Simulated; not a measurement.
The aim was a calculation of H3O2 (SMILES O[OH2+]), charge +1, singlet, at a GFN2-xTB geometry with HF/pcseg-1.

The program was given this input:
Input:
```yaml
crystal:
  periodic: [false, false, false]
  atoms:
    - {symbol: O, position_ang: [0.62375745, -0.28460684, 0.32145270]}
    - {symbol: O, position_ang: [-0.53954200, 0.25003518, -0.28746688]}
    - {symbol: H, position_ang: [1.36664424, -0.20582617, -0.31616238]}
    - {symbol: H, position_ang: [-0.83825254, 0.98283555, 0.32573956]}
    - {symbol: H, position_ang: [-1.20211531, -0.50043606, -0.28146374]}
basis:
  gaussian:
    orbitals: pcseg-1.json
hamiltonian:
  xc: hf
total_charge: 1
accuracy: tight
```
The basis file holds pcseg-1 in the JSON format of the Basis Set Exchange.

It wrote (shortened):

```
Error: YAML parse error: error: line 15 column 1: unknown variant `tight`, expected one of low, medium, high
  --> <input>:15:1
   |
13 |   xc: hf
14 | total_charge: 1
15 | accuracy: tight
   | ^ unknown variant `tight`, expected one of low, medium, high
```

Find the mistake and give the fix.

accuracy has a value that isn't offered. The program stops before any SCF cycle: `Error: YAML parse error: error: line 15 column 1: unknown variant 'tight', expected one of low, medium, high`. Mend: low, medium or high.
```diff
 total_charge: 1
-accuracy: tight
```
The mended run converges to -150.99127 Eh.
